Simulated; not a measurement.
Effect of the nuclear size on neutral oganesson, [Rn] 5f14 6d10 7s2 7p6. Method: Dirac Kohn-Sham, relativistic LDA (MacDonald-Vosko exchange, VWN5 correlation), spin-unpolarised, spherical densities, finite nucleus; Fermi nuclear charge, rms radius 6.14 fm; computed with a radial shooting solver on a logarithmic mesh with Libxc functionals. The rms radius is varied about that value; shifts are against it.

| rms radius (fm) | total energy shift (eV) | density at nucleus (e/bohr^3) | 1s1/2 shift (meV) | 2s1/2 shift (meV) | 6s1/2 shift (meV) | 6p1/2 shift (meV) | 7s1/2 shift (meV) | 7p1/2 shift (meV) | 7p3/2 shift (meV) |
|---|---|---|---|---|---|---|---|---|---|
| 5.4358 | -1060 | 6.77e+07 | -360000 | -82700 | -483 | -90.8 | -84.0 | -10.8 | 3.24 |
| 5.6198 | -777 | 6.533e+07 | -265000 | -60800 | -355 | -66.9 | -61.8 | -7.97 | 2.39 |
| 6.1352 | 0 | 5.947e+07 | 0.000 | 0.000 | 0.000 | 0.000 | 0.000 | 0.000 | 0.000 |
| 6.5769 | 663 | 5.521e+07 | 226000 | 51800 | 302 | 57.3 | 52.6 | 6.82 | -2.04 |
| 7.0187 | 1320 | 5.149e+07 | 451000 | 103000 | 603 | 115 | 105 | 13.6 | -4.09 |

Slopes of the eigenvalues against <r^2> in GHz/fm^2, as finite differences over the two radii next to the reference (eigenvalue slopes, not the field-shift constants of lines): 1s1/2 1.02e+07, 2s1/2 2330000, 6s1/2 13600, 6p1/2 2570, 7s1/2 2370, 7p1/2 306, 7p3/2 -91.8.

Timing: 5 timed runs behind this needed 0.29 s of wall time each, on one thread (processor not recorded).
